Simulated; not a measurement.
Bh, configuration [Rn] 5f14 6d5 7s2.

Calculated with a radial shooting solver on a logarithmic mesh with Libxc functionals: Dirac Kohn-Sham, PBEsol, spin-unpolarised, spherical densities, finite nucleus; open shells are shared between the two j in proportion to 2j + 1; Fermi nuclear charge, rms radius 5.97 fm (estimated from 0.836 A^(1/3) + 0.57 fm).

Energy parts (hartree):
part                        energy
total                  -41783.1501
kinetic                 56839.8075
electron-nucleus      -113135.3516
Hartree                 15143.4892
exchange-correlation     -631.0952

Orbitals (lengths in bohr, moments of r in powers of bohr; r(max) is where P^2 peaks; r(90%) holds 90 % of the orbital's charge):
| orbital | occ. | eigenvalue (hartree) | r(90%) | <r> | r(max) | small-component weight |
|---|---|---|---|---|---|---|
| 1s1/2 | 2 | -6217.813 | 0.0202 | 0.01070 | 0.005948 | 1.83e-01 |
| 2s1/2 | 2 | -1235.630 | 0.0706 | 0.04395 | 0.03780 | 4.47e-02 |
| 2p1/2 | 2 | -1201.188 | 0.0600 | 0.03455 | 0.02539 | 4.52e-02 |
| 2p3/2 | 4 | -893.0058 | 0.0767 | 0.04706 | 0.03652 | 3.52e-02 |
| 3s1/2 | 2 | -326.4753 | 0.172 | 0.1157 | 0.1081 | 1.56e-02 |
| 3p1/2 | 2 | -309.8951 | 0.164 | 0.1074 | 0.09877 | 1.57e-02 |
| 3p3/2 | 4 | -236.1755 | 0.195 | 0.1297 | 0.1205 | 1.27e-02 |
| 3d3/2 | 4 | -210.1324 | 0.173 | 0.1108 | 0.09141 | 1.26e-02 |
| 3d5/2 | 6 | -196.8205 | 0.181 | 0.1171 | 0.09685 | 1.20e-02 |
| 4s1/2 | 2 | -90.53083 | 0.357 | 0.2488 | 0.2394 | 6.00e-03 |
| 4p1/2 | 2 | -82.56195 | 0.355 | 0.2446 | 0.2338 | 5.92e-03 |
| 4p3/2 | 4 | -61.95227 | 0.412 | 0.2860 | 0.2740 | 4.78e-03 |
| 4d3/2 | 4 | -49.47254 | 0.411 | 0.2781 | 0.2601 | 4.56e-03 |
| 4d5/2 | 6 | -45.98710 | 0.426 | 0.2894 | 0.2708 | 4.31e-03 |
| 4f5/2 | 6 | -29.55807 | 0.412 | 0.2696 | 0.2229 | 3.97e-03 |
| 4f7/2 | 8 | -28.55324 | 0.419 | 0.2749 | 0.2275 | 3.86e-03 |
| 5s1/2 | 2 | -22.17739 | 0.700 | 0.4972 | 0.4804 | 2.20e-03 |
| 5p1/2 | 2 | -18.71962 | 0.721 | 0.5078 | 0.4866 | 2.09e-03 |
| 5p3/2 | 4 | -13.04290 | 0.840 | 0.5920 | 0.5641 | 1.64e-03 |
| 5d3/2 | 4 | -7.99534 | 0.917 | 0.6345 | 0.5883 | 1.40e-03 |
| 5d5/2 | 6 | -7.17325 | 0.957 | 0.6614 | 0.6113 | 1.31e-03 |
| 6s1/2 | 2 | -3.55552 | 1.49 | 1.056 | 0.9782 | 5.88e-04 |
| 6p1/2 | 2 | -2.41351 | 1.64 | 1.147 | 1.040 | 4.97e-04 |
| 6p3/2 | 4 | -1.39597 | 2.03 | 1.404 | 1.246 | 3.31e-04 |
| 5f5/2 | 6 | -1.39259 | 1.26 | 0.8219 | 0.6808 | 8.56e-04 |
| 5f7/2 | 8 | -1.24239 | 1.30 | 0.8443 | 0.6949 | 8.18e-04 |
| 7s1/2 | 2 | -0.26988 | 4.23 | 2.880 | 2.442 | 7.37e-05 |
| 6d3/2 | 2 | -0.20339 | 3.27 | 2.093 | 1.603 | 1.48e-04 |
| 6d5/2 | 3 | -0.14280 | 3.64 | 2.304 | 1.718 | 1.22e-04 |

The highest occupied level is 6d5/2 at -3.886 eV. Summed over all electrons, <r^2> = 84.85 bohr^2, which gives a Langevin (diamagnetic) susceptibility term of -67.2 x 10^-6 cm^3/mol. The electron density at the nucleus is 2.241e+07 e/bohr^3. The density falls to 0.001 e/bohr^3 at r = 4.72 bohr.

Time and hardware: the run behind this needed 0.17 s of wall time on one thread (processor not recorded).
